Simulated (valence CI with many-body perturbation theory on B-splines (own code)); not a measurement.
**Energy levels of Cn99+**

Level of theory: valence CI with perturbative core correlation (CI+MBPT): three valence electrons over a frozen Dirac-Fock core [Ne], a basis of 9 s, 9 p, 8 d, 6 f, 3 g, 1 h functions for each j, with the one-electron correlation potential Σ1 (screened to all orders), the two-electron term Σ2, the three-electron term Σ3, Breit, model QED; selected single and double excitations, second order for the rest, scaled by the run's own slope (own B-spline code, finite nucleus).

No measured spectrum was set against this ion. As an estimate, large intervals hold to a few tenths of a per cent, small ones and those within an open d or f shell to about a per cent. The start configuration was taken from a lighter ion of the sequence.

Levels 1 to 37 of 37, with energies above the lowest level, (3s^2 3p1/2) J=1/2. "Leading %" is the weight of the configuration and term that name the level; weights of strongly mixed levels are sums over their largest components and can fall short, so below about 35 % the name and the second component can differ from the true leading terms, or belong to a minority configuration. In the jj column 3d3/2^4 stands for four electrons in 3d with j = 3/2. Lifetimes count E1, E2, E3, M1 and M2 decay at the calculated energies, and are blank where another channel may lead or the interval is too uncertain; long ones can be off by a factor of two.

| No. | Configuration | Term | J | E (Ry) | Leading % | Second component | Lifetime | Leading jj |
| --- | --- | --- | --- | --- | --- | --- | --- | --- |
| 1 | 3s2 3p | 2P° | 1/2 | 0.00 | 100 |  |  | 3s^2 3p1/2 (100 %) |
| 2 | 3s 3p2 | 4P | 1/2 | 24.08 | 46 | 33 % 3s 3p2 2S | 9.69 ps | 3s 3p1/2^2 (100 %) |
| 3 | 3s2 3p | 2P° | 3/2 | 222.55 | 99 |  | 4.36 ps | 3s^2 3p3/2 (99 %) |
| 4 | 3s 3p2 | 4P | 3/2 | 242.31 | 84 | 12 % 3s 3p2 2D | 640 fs | 3s 3p1/2 3p3/2 (98 %) |
| 5 | 3s 3p2 | 2D | 5/2 | 244.67 | 66 | 34 % 3s 3p2 4P | 16.3 ps | 3s 3p1/2 3p3/2 (100 %) |
| 6 | 3s 3p2 | 2D | 3/2 | 246.46 | 34 | 32 % 3s2 3d 2D | 40.6 fs | 3s 3p1/2 3p3/2 (67 %) |
| 7 | 3s 3p2 | 2P | 1/2 | 248.48 | 67 | 33 % 3s 3p2 4P | 5.04 fs | 3s 3p1/2 3p3/2 (100 %) |
| 8 | 3s2 3d | 2D | 3/2 | 252.74 | 65 | 22 % 3s 3p2 2D | 3.48 fs | 3s^2 3d3/2 (65 %) |
| 9 | 3s 3p 3d | 4F° | 3/2 | 268.21 | 66 | 18 % 3s 3p 3d 2D° | 3.18 ps | 3s 3p1/2 3d3/2 (93 %) |
| 10 | 3s 3p 3d | 2F° | 5/2 | 270.83 | 38 | 36 % 3s 3p 3d 4F° | 9.09 ps | 3s 3p1/2 3d3/2 (100 %) |
| 11 | 3p3 | 2P° | 3/2 | 271.06 | 32 | 18 % 3p3 2D° | 73.3 fs | 3p1/2^2 3p3/2 (64 %) |
| 12 | 3s 3p 3d | 4D° | 1/2 | 274.75 | 52 | 43 % 3s 3p 3d 2P° | 6.52 fs | 3s 3p1/2 3d3/2 (100 %) |
| 13 | 3s 3p 3d | 2P° | 3/2 | 276.65 | 22 | 20 % 3s 3p 3d 4D° | 3.50 fs | 3s 3p1/2 3d3/2 (71 %) |
| 14 | 3s2 3d | 2D | 5/2 | 291.03 | 99 |  | 311 fs | 3s^2 3d5/2 (99 %) |
| 15 | 3p2 3d | 2D | 3/2 | 297.21 | 44 | 32 % 3p2 3d 4F | 2.17 ps | 3p1/2^2 3d3/2 (99 %) |
| 16 | 3s 3p 3d | 4P° | 5/2 | 311.22 | 38 | 32 % 3s 3p 3d 4D° | 318 fs | 3s 3p1/2 3d5/2 (100 %) |
| 17 | 3s 3p 3d | 2F° | 7/2 | 313.25 | 42 | 35 % 3s 3p 3d 4F° | 354 fs | 3s 3p1/2 3d5/2 (100 %) |
| 18 | 3s 3p 3d | 2F° | 5/2 | 314.64 | 49 | 25 % 3s 3p 3d 2D° | 323 fs | 3s 3p1/2 3d5/2 (100 %) |
| 19 | 3s 3p 3d | 2P° | 3/2 | 314.93 | 40 | 30 % 3s 3p 3d 2D° | 173 fs | 3s 3p1/2 3d5/2 (99 %) |
| 20 | 3p2 3d | 2D | 5/2 | 339.81 | 37 | 18 % 3p2 3d 4D | 318 fs | 3p1/2^2 3d5/2 (99 %) |
| 21 | 3s 3p2 | 4P | 5/2 | 466.29 | 66 | 34 % 3s 3p2 2D | 20.7 fs | 3s 3p3/2^2 (100 %) |
| 22 | 3s 3p2 | 2S | 1/2 | 471.08 | 67 | 21 % 3s 3p2 4P | 6.85 fs | 3s 3p3/2^2 (100 %) |
| 23 | 3s 3p2 | 2P | 3/2 | 471.94 | 57 | 33 % 3s 3p2 2D | 3.38 fs | 3s 3p3/2^2 (100 %) |
| 24 | 3p3 | 2D° | 5/2 | 490.88 | 45 | 22 % 3s 3p 3d 4D° | 17.3 fs | 3s 3p3/2 3d3/2 (55 %) |
| 25 | 3p3 | 4S° | 3/2 | 492.27 | 37 | 30 % 3p3 2D° | 7.07 fs | 3p1/2 3p3/2^2 (67 %) |
| 26 | 3s 3p 3d | 4P° | 1/2 | 493.69 | 75 | 10 % 3p3 2P° | 8.11 fs | 3s 3p3/2 3d3/2 (89 %) |
| 27 | 3s 3p 3d | 4D° | 3/2 | 493.96 | 35 | 19 % 3s 3p 3d 4P° | 4.23 fs | 3s 3p3/2 3d3/2 (76 %) |
| 28 | 3s 3p 3d | 2F° | 7/2 | 494.57 | 49 | 42 % 3s 3p 3d 4F° | 8.90 fs | 3s 3p3/2 3d3/2 (100 %) |
| 29 | 3p3 | 2P° | 1/2 | 494.65 | 61 | 18 % 3s 3p 3d 2P° | 6.46 fs | 3p1/2 3p3/2^2 (61 %) |
| 30 | 3p3 | 2D° | 5/2 | 495.20 | 33 | 24 % 3s 3p 3d 4F° | 4.30 fs | 3s 3p3/2 3d3/2 (66 %) |
| 31 | 3s 3p 3d | 2D° | 3/2 | 498.67 | 53 | 16 % 3s 3p 3d 4P° | 2.95 fs | 3s 3p3/2 3d3/2 (90 %) |
| 32 | 3s 3p 3d | 2F° | 5/2 | 499.91 | 48 | 21 % 3p3 2D° | 2.43 fs | 3s 3p3/2 3d3/2 (79 %) |
| 33 | 3s 3p 3d | 2P° | 1/2 | 501.14 | 49 | 27 % 3p3 2P° | 2.30 fs | 3s 3p3/2 3d3/2 (72 %) |
| 34 | 3p2 3d | 2F | 5/2 | 515.77 | 43 | 33 % 3p2 3d 4F | 14.4 fs | 3p1/2 3p3/2 3d3/2 (87 %) |
| 35 | 3p2 3d | 4F | 3/2 | 516.99 | 40 | 25 % 3p2 3d 4D | 8.32 fs | 3p1/2 3p3/2 3d3/2 (96 %) |
| 36 | 3p2 3d | 4D | 1/2 | 517.47 | 80 | 16 % 3p2 3d 2P | 6.69 fs | 3p1/2 3p3/2 3d3/2 (100 %) |
| 37 | 3p2 3d | 2G | 7/2 | 518.02 | 58 | 25 % 3p2 3d 2F | 7.26 fs | 3p1/2 3p3/2 3d3/2 (100 %) |

The ionisation energy to 3s2 1S_0 of the next ion comes out as 19601 eV. All 37 levels together are meant to be complete up to 518.62 Ry.

Cost: the calculation behind this needed 14 s of wall time on one thread of Arm Neoverse V2. The host was shared with other jobs.
